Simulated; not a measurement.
Task: The astatine anion At-, [Rn], held by a Watson sphere: a shell of charge +1 at radius R that stands for the Madelung well of a crystal (potential energy -1/R inside, -1/r outside, in hartree with lengths in bohr). All-electron calculation, scalar-relativistic Kohn-Sham, LDA (Slater exchange, Perdew-Wang correlation), spin-polarised, spherical densities, point nucleus. Program: a radial shooting solver on a logarithmic mesh with Libxc functionals. Response by self-consistent Sternheimer equations with the Hartree and adiabatic LDA kernel, the relativistic mass of each level held fixed and spin-orbit coupling left out. The sphere does not respond.

| R (bohr) | e(5d) (eV) | e(6s) (eV) | e(6p) (eV) | <r> 6p (bohr) | sum of <r^2> (bohr^2) | X-ray form factor at sin(theta)/lambda = 0.1 1/angstrom | alpha (bohr^3) |
|---|---|---|---|---|---|---|---|
| 4.39 | -37.772 | -18.010 | -5.780 | 2.794 | 91.39 | 80.525 | 65.32 |
| 4.5 | -37.688 | -17.916 | -5.685 | 2.800 | 91.68 | 80.517 | 66.62 |
| 6.64 | -36.299 | -16.458 | -4.198 | 2.857 | 94.78 | 80.456 | 85.89 |

Estimate the row for R = 4.89 bohr.

Result: e(5d) (eV) -37.398; e(6s) (eV) -17.600; e(6p) (eV) -5.363; <r> 6p (bohr) 2.817; sum of <r^2> (bohr^2) 92.56; X-ray form factor at sin(theta)/lambda = 0.1 1/angstrom 80.496; alpha (bohr^3) 71.04.

Timing: 4 timed runs behind this needed 0.76 to 0.8 s of wall time each, on one thread (processor not recorded).
